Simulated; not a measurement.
C2H9BGe, SMILES `CC[BH][GeH3]` at its PBE0-D4/def2-TZVP geometry, where that method's forces vanish. Total charge 0; spin multiplicity 1.

```xyz
13

C    -1.1467   -0.5505    1.0522
C    -0.7638   -0.9620   -0.3618
B     0.4593   -0.3015   -1.0497
Ge    1.4616    1.3271   -0.2571
H    -1.3047    0.5287    1.1227
H    -2.0642   -1.0403    1.3866
H    -0.3585   -0.8085    1.7638
H    -1.5849   -0.7302   -1.0668
H    -0.6781   -2.0538   -0.4530
H     0.8109   -0.7398   -2.1094
H     2.0851    0.9663    1.1083
H     0.4909    2.4966    0.0135
H     2.5930    1.8678   -1.1494
```

What forces (eV/Å) does PBE-D4/def2-TZVPP give on these atoms? (An estimate is asked.)

The program gave:
```
C1  -0.037 -0.009  0.016
C2   0.180  0.110  0.023
B3   0.003  0.034  0.025
Ge4 -0.044 -0.118 -0.100
H5  -0.030  0.207  0.022
H6  -0.184 -0.091  0.084
H7   0.147 -0.046  0.140
H8  -0.160  0.020 -0.156
H9  -0.001 -0.226 -0.045
H10  0.048 -0.039 -0.119
H11  0.056 -0.019  0.139
H12 -0.086  0.116  0.043
H13  0.108  0.060 -0.072
```

Wall times of runs on this molecule (13 atoms): PBE-D4/def2-TZVPP single point, 3.4 s; PBE0-D4/def2-TZVPP single point, 3.5 s; PBE0-D4/def2-TZVP relaxation, 28 s. They ran on 4 threads of Arm Neoverse V1. The hosts were shared, and the program was a development build.
